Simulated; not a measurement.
Reactions of C$_{4}$H$_{11}$BO (`CCB(O)CC`).

Calculated with an electronic-structure code (gas phase, PBE0-D4/def2-TZVP geometries, no zero-point term in ΔE). CBS: MP2 limit from def2 TZ/QZ plus the TZ coupled-cluster correction, frozen cores. This one scheme is used for every species. DFT in def2-TZVPP. Triplets are unrestricted, without spin–orbit coupling. For Ge outer-core shells are correlated without core-valence functions, which leaves a few kJ/mol of doubt a bond. Scalar relativity is left out up to krypton. Each species was taken in one conformer, which may not be the lowest.

| reaction | CCSD(T)/CBS(def2) (kJ/mol) |
| --- | --- |
| `CCB(O)CC` + NH₃ → `CCB(N)O` + `CC` | ? |
| `CCB(O)CC` + `CNBCl` → `CCN(C)BCl` + `CCBO` | 52 |
| `CCB(O)CC` + H₂ → `CCBCC` + H₂O | 117 |
| `CCB(O)CC` + `OBS` → `CCOBS` + `CCBO` | 73 |
| `CCB(O)CC` + `O=C(O)O[SiH3]` → `CCB(O)O[SiH3]` + `CCC(=O)O` | -141 |
| `CCB(O)CC` + CH₃OH → `CCB(O)OC` + `CC` | ? |
| `CCB(O)CC` → `[CH2]` (triplet) + `CCB(C)O` | ? |
| `CCB(O)CC` + H₂ → `CCB(C)O` + CH₄ | -84 |
| `CCB(O)CC` + `[NH2][GeH3]` → `CC[NH][GeH3]` + `CCBO` | 68 |
| `CCB(O)CC` + H₂ → `CCBO` + `CC` | -22 |

**Question.** Fill in the missing values. (An estimate is asked.)

**Answer.** The calculation gave: `CCB(O)CC` + NH₃ → `CCB(N)O` + `CC`: -106.8 kJ/mol; `CCB(O)CC` + CH₃OH → `CCB(O)OC` + `CC`: -142.7 kJ/mol; `CCB(O)CC` → `[CH2]` (triplet) + `CCB(C)O`: +419.2 kJ/mol.

Largest T1 diagnostic: 0.014, for `O=C(O)O[SiH3]`.

Wall times of runs on species here (2 to 17 atoms): PBE0-D4/def2-TZVPP single point (22 runs), 0.05 to 22 s each on 2 to 8 threads, plus one NVIDIA H100 GPU for 3 of the runs; PBE0-D4/def2-TZVP vibrational analysis (17 runs), 0.15 s to 6.5 min each on 2 to 4 threads, plus one NVIDIA H100 GPU for one of the runs. They ran on various AMD EPYC, Arm Neoverse and Intel Xeon processors (where recorded). Some hosts and some GPUs were shared, and the program was a development build.
